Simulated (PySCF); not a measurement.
Job file and geometry (Å, from GFN2-xTB) of an NMR shielding run on `[SiH2](C)[C@@H]([GeH3])[SiH2]/C=C\F`, C$_{4}$H$_{13}$FGeSi$_{2}$, GIAO PBE0/pcSseg-1 NMR shielding, non-relativistic, gas phase in PySCF 2.14.0, density-fitted response routines; density fitting, a coarse starting grid and PySCF grid level 2 are the driver's defaults:

```
$ OMP_NUM_THREADS=1 python probes_run.py task.json out

{"job": {"kind": "nmr", "xc": "PBE0", "basis": "pcSseg-1"}, "charge": 0, "multiplicity": 1}
C      1.666245     1.605259     0.020759
Si     2.010681    -0.207306    -0.415232
C      0.427263    -1.251131    -0.228369
Ge    -0.100248    -1.380029     1.677046
Si    -0.998196    -0.766900    -1.384719
C     -1.684104     0.937769    -0.943936
C     -2.319682     1.171531     0.185037
F     -2.500305     0.187925     1.097516
H      0.971090     2.055645    -0.681514
H      1.235020     1.694628     1.014211
H      2.580487     2.190116     0.002571
H      3.065569    -0.734760     0.465013
H      2.474337    -0.304097    -1.810244
H      0.701053    -2.271016    -0.512640
H     -0.211088    -0.062787     2.376383
H     -1.363130    -2.155394     1.886029
H      0.988702    -2.128000     2.406063
H     -0.526064    -0.691482    -2.775561
H     -2.096341    -1.738359    -1.283021
H     -1.577220     1.764212    -1.627406
H     -2.752990     2.101119     0.531541
```

**Question.** What does the program print?

**Answer.** 
```
coarse grid: 78400 points
cycle   1  E = -2914.8784318617  dE = -1.581e-01  |g| = 1.031e+00  |ddm| = 4.156e+00
cycle   2  E = -2914.8033542360  dE =  7.508e-02  |g| = 1.143e+00  |ddm| = 1.238e+00
cycle   3  E = -2914.9887295673  dE = -1.854e-01  |g| = 1.685e-01  |ddm| = 8.277e-01
cycle   4  E = -2914.9949574436  dE = -6.228e-03  |g| = 7.129e-02  |ddm| = 1.981e-01
cycle   5  E = -2914.9960364885  dE = -1.079e-03  |g| = 1.485e-02  |ddm| = 6.320e-02
cycle   6  E = -2914.9960765830  dE = -4.009e-05  |g| = 4.847e-03  |ddm| = 1.461e-02
cycle   7  E = -2914.9960808881  dE = -4.305e-06  |g| = 1.000e-03  |ddm| = 4.597e-03
final grid: 163168 points
cycle   8  E = -2914.9961312257  dE = -1.077e-07  |g| = 1.217e-03  |ddm| = 3.785e-03
cycle   9  E = -2914.9961309650  dE =  2.607e-07  |g| = 1.679e-03  |ddm| = 2.667e-03
cycle  10  E = -2914.9961315341  dE = -5.691e-07  |g| = 2.166e-04  |ddm| = 1.530e-03
cycle  11  E = -2914.9961315448  dE = -1.069e-08  |g| = 2.946e-05  |ddm| = 1.905e-04
cycle  12  E = -2914.9961315450  dE = -1.787e-10  |g| = 9.097e-06  |ddm| = 3.486e-05
converged SCF energy = -2914.9961315450

GIAO shielding tensors (ppm)
atom      isotropic    diamagn.    paramagn.     s11        s22        s33       span
  0 C      191.700     255.124     -63.425    185.154    190.362    199.583     14.429
  1 Si     386.906     880.852    -493.946    354.114    377.270    429.335     75.220
  2 C      200.250     260.801     -60.550    189.132    193.436    218.183     29.051
  3 Ge    1543.400    2757.083   -1213.683   1456.557   1503.576   1670.068    213.512
  4 Si     400.154     880.953    -480.799    369.085    384.958    446.421     77.336
  5 C       77.730     264.104    -186.374    -39.125    100.974    171.340    210.466
  6 C       16.501     247.727    -231.226    -99.105     71.920     76.689    175.794
  7 F      248.867     478.758    -229.891    131.242    252.918    362.439    231.197
  8 H       31.697      33.929      -2.231     26.184     31.097     37.811     11.627
  9 H       31.392      33.769      -2.376     26.229     31.415     36.533     10.305
 10 H       31.664      29.350       2.314     26.669     27.625     40.699     14.030
 11 H       27.259      29.824      -2.565     23.160     25.494     33.124      9.964
 12 H       27.154      29.768      -2.614     23.434     24.886     33.141      9.707
 13 H       32.426      32.268       0.158     26.590     28.386     42.303     15.713
 14 H       27.984      31.967      -3.983     22.493     23.554     37.906     15.413
 15 H       27.773      30.541      -2.768     20.958     23.070     39.291     18.333
 16 H       27.955      30.318      -2.363     20.733     22.894     40.238     19.504
 17 H       27.174      29.822      -2.649     23.633     24.677     33.212      9.579
 18 H       26.781      29.404      -2.624     23.696     24.046     32.600      8.905
 19 H       26.451      31.986      -5.535     24.680     26.481     28.191      3.512
 20 H       24.440      28.871      -4.431     21.240     24.313     27.768      6.528
```

Relativistic effects, spin–orbit coupling among them, are left out; they matter for Ge and for the light atoms bonded to it.

Size and cost of the density-fitted run: 239 basis functions, 2.3 min wall time on 1 thread of an Arm Neoverse N1, shared host; peak memory 1.1 GiB.
